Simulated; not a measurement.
Cost and result up the ladder for Ti(C5H4Cl)Cl3 (C5H4Cl4Ti) (14 atoms). The state is a singlet with charge 0. Geometry: r2SCAN-D4/def2-SVP.

```tsv
atom	x (Å)	y (Å)	z (Å)
Ti1	-0.393	-1.180	-0.068
C2	0.568	0.774	-1.029
Cl3	1.036	0.754	-2.678
C4	1.389	0.388	0.065
C5	0.601	0.502	1.237
C6	-0.695	0.958	0.864
C7	-0.720	1.128	-0.542
H8	2.415	0.033	-0.009
H9	0.916	0.233	2.245
H10	-1.540	1.098	1.538
H11	-1.568	1.428	-1.155
Cl12	-1.925	-1.481	-1.633
Cl13	-1.299	-2.031	1.761
Cl14	1.214	-2.603	-0.595
```

The program on 4 threads of Intel Xeon on a shared host. Times are rough, and most runs start from the orbitals of an earlier one. No level here is sound enough to serve as a yardstick. Binding counts from free atoms at the same level (Ti triplet, C triplet, Cl doublet, H doublet; other spins of the atoms weren't run), without zero-point energy or a counterpoise term.

The 6-31G sets use Cartesian d functions. B3LYP takes the VWN-RPA correlation. Correlated methods freeze 30 core orbitals; core or outer-core shells of Ti are correlated, in sets that lack core-valence functions. The rows differ in basis, and correlated rows in double-zeta sets carry the largest basis error.

Correlated methods converge slowly with the basis, most of all in double-zeta sets.

```tsv
level	functions	binding energy per atom (eV)	remarks
B3LYP-D4/def2-TZVP	372	4.51	–
PBE-D4/def2-SVP	193	4.85	–
PBE0-D4/def2-SVP	193	4.67	–
PBE0-D4/def2-TZVP	372	4.63	–
MP2/def2-SVP	193	4.51	test for broken spin undecided
B3LYP-D4/6-31G	134	4.37	–
HF/6-31G	134	2.88	–
```

(1) Estimate how long each takes.

Answers

(1) HF/6-31G 7.5 s; PBE-D4/def2-SVP 9.5 s; B3LYP-D4/6-31G 11 s; PBE0-D4/def2-SVP 16 s; MP2/def2-SVP 16 s; PBE0-D4/def2-TZVP 41 s; B3LYP-D4/def2-TZVP 42 s. On shared hardware such times vary by a factor of up to 3.
